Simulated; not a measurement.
Gas-phase electronic energies from the program, PBE0-D4/def2-TZVP geometries. CCSD(T)/CBS is the MP2 limit (def2-TZVPP, def2-QZVPP) plus CCSD(T) − MP2 in def2-TZVPP, frozen cores. This one scheme is used for every species. DFT in def2-TZVPP. B3LYP here is the variant with VWN-RPA as its local correlation; programs differ in this. One conformer a species, not always the lowest.

Consider the cleavage of the B–B bond: `BBC[SiH3]` + H₂S → `[SiH3]CBS` + BH₃.

`BBC[SiH3]`:

Cartesian coordinates in Å:
```
B 1.848 -0.520 -1.058
B 0.236 -0.714 -0.808
C -0.537 -0.691 0.530
Si -1.052 1.104 0.832
H 2.356 0.559 -1.198
H 2.585 -1.461 -1.176
H -0.423 -0.821 -1.816
H 0.045 -0.969 1.415
H -1.475 -1.254 0.512
H -1.821 1.640 -0.322
H -1.908 1.168 2.045
H 0.145 1.959 1.044
```

H₂S:

```xyz
3

S    -0.148    0.158    0.581
H     0.968   -0.307   -0.001
H    -0.820    0.150   -0.580
```

`[SiH3]CBS`:

Cartesian coordinates in Å:
```
Si -0.947 0.035 1.156
C -0.209 0.641 -0.472
B 0.494 -0.540 -1.181
S 2.210 -0.977 -0.983
H 0.140 -0.347 2.095
H -1.758 1.116 1.778
H -1.821 -1.146 0.931
H 0.458 1.471 -0.218
H -1.049 1.025 -1.058
H -0.109 -1.299 -1.882
H 2.590 0.021 -0.165
```

BH₃:

Z-matrix (Å, degrees):
```
B
H 1 1.193
H 1 1.193 2 120.0
H 1 1.193 2 120.0 3 180.0
```

Is it downhill or uphill in electronic energy at CCSD(T)/CBS, and by how much? (An estimate is asked.)

The calculation gave: Downhill: ΔE = -98.3 kJ/mol.

What do these levels give: B97M-V, PBE0-D4, B3LYP-D4, r2SCAN0-D4, BHLYP-D4, r2SCAN, r2SCANh, CCSD(T)/def2-SVP, MP2/def2-TZVPP, SCS-MP2/def2-TZVPP, CCSD/def2-TZVPP, SCS-MP2/def2-QZVPP? (An estimate is asked.)

The calculation gave: B97M-V -86.9, PBE0-D4 -92.5, B3LYP-D4 -94.4, r2SCAN0-D4 -95.7, BHLYP-D4 -98.1, r2SCAN -92.5, r2SCANh -93.6, CCSD(T)/def2-SVP -108.5, MP2/def2-TZVPP -109.5, SCS-MP2/def2-TZVPP -106.6, CCSD/def2-TZVPP -97.3, SCS-MP2/def2-QZVPP -105.2 kJ/mol.

Largest T1 diagnostic among the species: 0.013.

Leaving LDA and LC-ωPBE aside and taking each functional with its dispersion term where it has one, the values, not all of them listed here, spread over 13.3 kJ/mol, from PBE-QIDH to B97M-V. The D4 term adds −3.9 kJ/mol with B3LYP and −2.0 kJ/mol with PBE0; it sums over pairs of atoms, weighted by their polarisabilities, and B3LYP, whose exchange is more repulsive, gets the larger term. From BLYP to BHLYP (50 % exact exchange), in def2-TZVPP and without D4, ΔE moves by −6.9 kJ/mol.

Wall times of runs on species here (3 to 12 atoms): CCSD(T)/def2-SVP single point (4 runs), 0.15 to 4.6 s each; r2SCAN0-D4/def2-TZVPP single point (4 runs), 0.55 to 8.5 s each; LC-wPBE/def2-TZVPP single point (2 runs), 4.2 to 4.3 s each; B97M-V/def2-TZVPP single point (4 runs), 0.55 to 16 s each; MP2/def2-QZVPP single point (2 runs), 34 to 35 s each; CCSD(T)/def2-TZVPP single point (4 runs), 0.3 s to 9.7 min each. They ran on 2 threads of Arm Neoverse V1 (where recorded). Some hosts were shared with other jobs. The program was a development build.
